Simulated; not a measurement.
Reactions of C₂H₁₀N₂Si, SMILES `CN[SiH](C)N`.

Program: an electronic-structure code. Geometries: PBE0-D4/def2-TZVP. ΔE: electronic, gas phase. CBS: MP2 limit from def2 TZ/QZ plus the TZ coupled-cluster correction, frozen cores. This one scheme is used for every species. Functionals use def2-TZVPP. Elements past krypton have def2 core potentials. For In, Se outer-core shells are correlated without core-valence functions, which leaves a few kJ/mol of doubt a bond. Scalar relativity is left out up to krypton. Each species was taken in one conformer, which may not be the lowest.

| reaction | ωB97X-V (kJ/mol) | HF/CBS(def2) (kJ/mol) | MP2/CBS(def2) (kJ/mol) | ωB97M-V (kJ/mol) |
| --- | --- | --- | --- | --- |
| `CN[SiH](C)N` + `[AlH2][NH]CS` → `CN[SiH](C)S` + `NC[NH][AlH2]` | 8 | 12 | 12 | 10 |
| `CN[SiH](C)N` + H₂S → `C[SiH](N)S` + CH₃NH₂ | -2 | 1 | -5 | -1 |
| `CN[SiH](C)N` + H₂Se → `C[SiH](N)[SeH]` + CH₃NH₂ | -4 | -1 | -11 | -3 |
| `CN[SiH](C)N` + `O[BH][AlH2]` → `C[SiH](N)O` + `CN[BH][AlH2]` | -64 | -61 | -69 | -66 |
| `CN[SiH](C)N` + `BN[SiH2]OC` → `CO[SiH](C)N` + `BN[SiH2]NC` | -7 | -3 | -7 | -8 |
| `CN[SiH](C)N` + `N#CN[SiH2]O` → `C[SiH](N)NC#N` + `CN[SiH2]O` | -10 | -8 | -10 | -10 |
| `CN[SiH](C)N` + `C=CC([SiH3])=S` → `CN[SiH](N)[SiH3]` + `C=CC(C)=S` | 21 | 25 | 35 | 30 |
| `CN[SiH](C)N` + `OCS[SiH3]` → `COCS[SiH3]` + `CN[SiH2]N` | 76 | 69 | 86 | 81 |
| `CN[SiH](C)N` + `[OH][InH][SH]` → `C[SiH](N)S` + `C[NH][InH][OH]` | 82 | 97 | 78 | 85 |

Question: Give the CCSD(T)/CBS values in the same order. (Estimate.)

Answer: The calculation gave: 11, -2, -7, -68, -7, -9, 28, 82, 79 kJ/mol.

Largest T1 diagnostic: 0.017, for `C=CC([SiH3])=S`.

Wall times of runs on species here (3 to 15 atoms): PBE0-D4/def2-TZVPP single point (26 runs), 0.25 to 7 s each on 2 to 4 threads, plus one NVIDIA H100 GPU for 2 of the runs; CCSD(T)/def2-TZVPP single point (26 runs), 0.3 s to 14 min each on 2 to 4 threads, plus one NVIDIA H100 GPU for 3 of the runs. They ran on various AMD EPYC, Arm Neoverse and Intel Xeon processors (where recorded). Some hosts and some GPUs were shared with other jobs. The program was a development build.
